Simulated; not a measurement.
All-electron atom: Rn44+ in [Kr] 4d6. All-electron calculation, non-relativistic Kohn-Sham, LB94 model potential, spin-polarised, spherical densities, point nucleus; open shells are filled with parallel spins first (spin-orbit coupling, left out, can overturn this in heavy ions); relativity is left out, which matters for an element this heavy. Program: a radial shooting solver on a logarithmic mesh with Libxc functionals.

Normalised radial functions P(r) = r R(r), r in bohr:

r         4s down
0.001063   0.1401
0.001198   0.1560
0.001351   0.1736
0.001523   0.1927
0.001717   0.2135
0.001936   0.2360
0.002183   0.2602
0.002461   0.2861
0.002775   0.3133
0.003129   0.3418
0.003528   0.3712
0.004009   0.4029
0.004521   0.4323
0.005097   0.4604
0.005747   0.4862
0.006479   0.5081
0.007306   0.5246
0.008237   0.5335
0.009287   0.5326
0.01047    0.5193
0.01181    0.4909
0.01331    0.4449
0.01501    0.3786
0.01692    0.2904
0.01908    0.1795
0.02151    0.0464
0.02426   -0.1057
0.02735   -0.2713
0.03083   -0.4414
0.03477   -0.6034
0.0392    -0.7411
0.0442    -0.8360
0.04983   -0.8681
0.05618   -0.8193
0.06335   -0.6769
0.07142   -0.4379
0.08053   -0.1138
0.0908     0.2665
0.1024     0.6558
0.1154     0.9922
0.1301     1.2072
0.1467     1.2391
0.1654     1.0488
0.188      0.6008
0.212      0.0020
0.239     -0.6735
0.2695    -1.3046
0.3039    -1.7746
0.3426    -2.0037
0.3863    -1.9703
0.4356    -1.7160
0.4911    -1.3289
0.5537    -0.9126
0.6243    -0.5518
0.7039    -0.2906
0.7936    -0.1316
0.8948    -0.0504
1.009     -0.0161
1.138     -0.0042

4s down: eigenvalue -2602.8 eV, 3 radial nodes at r = 0.0223, 0.0836, 0.212 bohr, <r> = 0.364 bohr, 90 % of the charge inside 0.513 bohr.

The calculation behind this needed 0.16 s of wall time on one thread (processor not recorded).
